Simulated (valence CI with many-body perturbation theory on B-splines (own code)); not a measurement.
Which ion has this spectrum?

A relativistic CI+MBPT calculation for an atom or ion with 33 electrons gives these levels (Ry):

```tsv
J	Parity	E	g
3/2	odd	0.000	1.33
3/2	even	19.013	0.78
5/2	even	27.752	1.19
3/2	odd	39.679	1.46
5/2	odd	40.261	1.19
1/2	odd	41.079	0.65
5/2	odd	48.318	0.85
7/2	odd	51.044	1.13
5/2	even	53.023	1.46
1/2	even	54.808	2.02
3/2	even	54.937	1.18
5/2	even	58.542	0.96
3/2	even	58.659	0.89
1/2	even	58.660	0.19
```

The energies are calculated, and their last digits are not significant.

(1) Which is it?
A. Md68+
B. Es66+
C. Lr70+
D. No69+

Results:

(1) D. No69+, ground level (4s^2 4p1/2^2 4p3/2) J=3/2.

The calculation behind this needed 7 min (wall time) on one thread of Arm Neoverse N1. The host was shared with other jobs, which can slow a run.
